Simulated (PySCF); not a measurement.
Isomers of C7H5Cl, one GFN2-xTB conformer each. Single-point energies are computed at PBE0/pcSseg-1 (PySCF, gas phase, no added dispersion term), electronic only.

```csv
SMILES,GFN2-xTB relative energy (kJ/mol)
Clc1ccc2c(c1)C2,0.0
C=CC#CC#CCCl,158.2
C#CC1=C[C@@H](Cl)C=C1,42.4
C#CC1=C(Cl)C=CC1,3.2
```

Problem. What does PBE0/pcSseg-1 give for the same structures?

Solution. 
```tsv
SMILES	PBE0/pcSseg-1 E (Eh)	PBE0/pcSseg-1 (kJ/mol)	GFN2-xTB (kJ/mol)	point group
Clc1ccc2c(c1)C2	-729.32861	0.0	0.0	Cs
C#CC1=C(Cl)C=CC1	-729.32245	16.2	3.2	Cs
C#CC1=C[C@@H](Cl)C=C1	-729.31251	42.3	42.4	C1
C=CC#CC#CCCl	-729.27020	153.4	158.2	Cs
```

Both levels put the same isomer lowest; measured from each level's own lowest isomer, the values differ by up to 13.0 kJ/mol (C#CC1=C(Cl)C=CC1: 3.2 against 16.2). As drawn, the lowest has an aromatic ring and a three-membered ring, which the highest lacks; the highest has a C≡C bond and a C=C bond outside aromatic rings, which the lowest lacks.

Problem. Which frontier levels, dipoles and rotational constants go with these structures?

Solution. 
```tsv
SMILES	HOMO (eV, PBE0/pcSseg-1)	LUMO (eV)	dipole (D)	A, B, C (MHz)
Clc1ccc2c(c1)C2	-6.89	-0.72	1.85	4922, 1180, 957.9
C#CC1=C(Cl)C=CC1	-6.36	-1.52	2.09	2006, 1907, 983.6
C#CC1=C[C@@H](Cl)C=C1	-6.78	-1.98	1.70	4766, 964.7, 855.2
C=CC#CC#CCCl	-6.91	-1.69	2.34	11079, 428.1, 413.3
```

Cost: 4 timed runs behind this (PBE0/pcSseg-1 NMR shielding; inputs of 13 atoms) needed 24 to 36 s of wall time each, on one thread of various Arm Neoverse processors (where recorded). Some hosts were shared with other jobs.
